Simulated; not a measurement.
All-electron atom: Pa XXXIV in [Kr] 4d10 4f12.

All-electron calculation, scalar-relativistic Kohn-Sham, r2SCAN, spin-polarised, spherical densities, finite nucleus; open shells are filled with parallel spins first (spin-orbit coupling, left out, can overturn this in heavy ions); meta-GGA in the generalised Kohn-Sham scheme; Fermi nuclear charge, rms radius 5.6995 fm. Program: a radial shooting solver on a logarithmic mesh with Libxc functionals.

Energy parts (hartree):
total: -26659.5731
kinetic: 31252.3920
electron-nucleus: -65080.1033
Hartree: 7590.4586
exchange-correlation: -422.3204

Orbitals (lengths in bohr, moments of r in powers of bohr; r(90%) holds 90 % of the orbital's charge):
orbital,occ.,eigenvalue (hartree),<r^2>,r(90%),<r>,<1/r>
1s down,1,-4192.584,0.0002701,0.0257,0.01388,120.2
1s up,1,-4192.584,0.0002701,0.0257,0.01388,120.2
2s up,1,-813.3866,0.004037,0.0909,0.05824,28.36
2s down,1,-813.3847,0.004037,0.0909,0.05824,28.36
2p up,3,-685.0003,0.003588,0.0885,0.05410,23.83
2p down,3,-684.9979,0.003588,0.0885,0.05410,23.83
3s up,1,-233.2360,0.02574,0.220,0.1499,10.49
3s down,1,-233.1092,0.02573,0.220,0.1499,10.50
3p up,3,-197.3104,0.02746,0.230,0.1538,9.213
3p down,3,-197.1770,0.02744,0.230,0.1537,9.218
3d up,5,-165.5801,0.02284,0.216,0.1398,8.551
3d down,5,-165.4786,0.02281,0.216,0.1398,8.555
4s up,1,-85.82188,0.1159,0.457,0.3208,4.642
4s down,1,-85.64605,0.1160,0.458,0.3210,4.637
4p up,3,-73.77330,0.1326,0.492,0.3422,4.130
4p down,3,-73.61102,0.1328,0.492,0.3424,4.126
4d up,5,-61.49409,0.1407,0.515,0.3506,3.769
4d down,5,-61.33020,0.1410,0.515,0.3509,3.764
4f up,7,-48.67961,0.1311,0.513,0.3374,3.471
4f down,5,-48.48838,0.1315,0.514,0.3380,3.467

The highest occupied level is 4f down at -1319.4 eV. The density falls to 0.001 e/bohr^3 at r = 1.10 bohr. The electron density at the nucleus is 6.284e+06 e/bohr^3 (large components only). Spin moment in Bohr magnetons: 2. Summed over all electrons, <r^2> = 4.486 bohr^2, which gives a Langevin (diamagnetic) susceptibility term of -3.55 x 10^-6 cm^3/mol. The spin density at the nucleus is -27.74 e/bohr^3 (1s 0.08, 2s -5.12, 3s -87.68, 4s 64.99).

The run behind this needed 0.2 s of wall time on one thread (processor not recorded).
